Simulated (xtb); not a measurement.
Cl$_{2}$F$_{4}$Ga$_{2}$, charge +1, quartet, geometry from GFN2-xTB of the parent state (such geometries of metal compounds can be far from the true shape) (a state made from the parent by changing its charge; the spin is typed, not shown lowest); GFN2-xTB (xtb 6.7.1).

Input for xtb:
```
$ xtb mol.xyz --gfn 2 --chrg 1 --uhf 3 --json

# file mol.xyz
8

Ga     1.48853593    -0.00140692    -0.00941002
Ga    -1.48853593     0.00140692     0.00941002
Cl     0.00163966     1.67292292     0.00924832
F      2.46114585    -0.02111287     1.43230365
F      2.44287632     0.01647775    -1.46330522
Cl    -0.00163966    -1.67292292    -0.00924832
F     -2.44285519     0.00508666     1.46342443
F     -2.46116699    -0.00045154    -1.43242286
```

**Question.** What does xtb print? Leave out banner, timings and long lists.

**Answer.** 
```
   ID    Z sym.   atoms
    1   31 Ga     1, 2
    2   17 Cl     3, 6
    3    9 F      4, 5, 7, 8

           -------------------------------------------------
          |                Calculation Setup                |
           -------------------------------------------------

molecular fragmentation (1/2 indicates fragments):
11111112
# atoms in fragment 1/2:     7     1
 fragment masses (1/2) :      267.35       19.00
CMA distance (Bohr)    :   5.764
constraining FC (au)   :  0.0500

           -------------------------------------------------
          |                 G F N 2 - x T B                 |
           -------------------------------------------------

          ...................................................
          :                      SETUP                      :
          :.................................................:
          :  # basis functions                  56          :
          :  # atomic orbitals                  52          :
          :  # shells                           20          :
          :  # electrons                        47          :
          :  max. iterations                   250          :
          :  Hamiltonian                  GFN2-xTB          :
          :  restarted?                      false          :
          :  GBSA solvation                  false          :
          :  PC potential                    false          :
          :  electronic temp.          300.0000000     K    :
          :  accuracy                    1.0000000          :
          :  -> integral cutoff          0.2500000E+02      :
          :  -> integral neglect         0.1000000E-07      :
          :  -> SCF convergence          0.1000000E-05 Eh   :
          :  -> wf. convergence          0.1000000E-03 e    :
          :  Broyden damping             0.4000000          :
          :  net charge                          1          :
          :  unpaired electrons                  3          :
          ...................................................

 iter      E             dE          RMSdq      gap      omega  full diag
   1    -29.7840095 -0.297840E+02  0.146E+01    0.13       0.0  T
   2    -29.7839898  0.196798E-04  0.146E+01    0.06       1.0  T
   3    -29.9344770 -0.150487E+00  0.766E+00    0.12       1.0  T
   4    -29.6962565  0.238220E+00  0.808E+00    0.34       1.0  T
   5    -29.9098550 -0.213598E+00  0.338E+00    0.21       1.0  T
[...]
         :: total energy             -29.965724959794 Eh    ::
[...]
     2  31 Ga       3.457     0.234   212.798    32.714
     3  17 Cl       1.569     0.367    88.886    14.424
     4   9 F        0.693    -0.051     9.815     3.699
     5   9 F        0.693    -0.051     9.815     3.699
     6  17 Cl       1.569     0.367    88.887    14.424
     7   9 F        0.693    -0.051     9.815     3.699
     8   9 F        0.693    -0.051     9.815     3.699

 Mol. C6AA /au·bohr⁶  :       3488.791283
 Mol. C8AA /au·bohr⁸  :     224279.391785
 Mol. α(0) /au        :        109.070926

Wiberg/Mayer (AO) data.
largest (>0.10) Wiberg bond orders for each atom

 ---------------------------------------------------------------------------
     #   Z sym  total        # sym  WBO       # sym  WBO       # sym  WBO
 ---------------------------------------------------------------------------
     1  31 Ga   3.526 --     5 F    1.001     4 F    1.001     6 Cl   0.668
                             3 Cl   0.668     2 Ga   0.121
     2  31 Ga   3.526 --     7 F    1.001     8 F    1.001     6 Cl   0.668
                             3 Cl   0.668     1 Ga   0.121
     3  17 Cl   1.693 --     1 Ga   0.668     2 Ga   0.668     6 Cl   0.100
     4   9 F    1.248 --     1 Ga   1.001
     5   9 F    1.248 --     1 Ga   1.001
     6  17 Cl   1.693 --     1 Ga   0.668     2 Ga   0.668     3 Cl   0.100
     7   9 F    1.248 --     2 Ga   1.001
     8   9 F    1.248 --     2 Ga   1.001
 ---------------------------------------------------------------------------

Topologies differ in total number of bonds
Writing topology from bond orders to xtbtopo.mol

molecular dipole:
                 x           y           z       tot (Debye)
 q only:        0.000       0.000      -0.000
   full:        0.000      -0.000      -0.000       0.000
molecular quadrupole (traceless):
                xx          xy          yy          xz          yz          zz
 q only:       -3.558       0.012       8.422      -0.008       0.073      -4.864
  q+dip:      -12.241       0.027      15.628       0.056       0.105      -3.387
   full:       -8.228       0.023      15.320       0.007       0.124      -7.092

           -------------------------------------------------
          | TOTAL ENERGY              -29.965724959794 Eh   |
          | GRADIENT NORM               0.122831665991 Eh/α |
          | HOMO-LUMO GAP               0.195753953270 eV   |
           -------------------------------------------------

normal termination of xtb
```
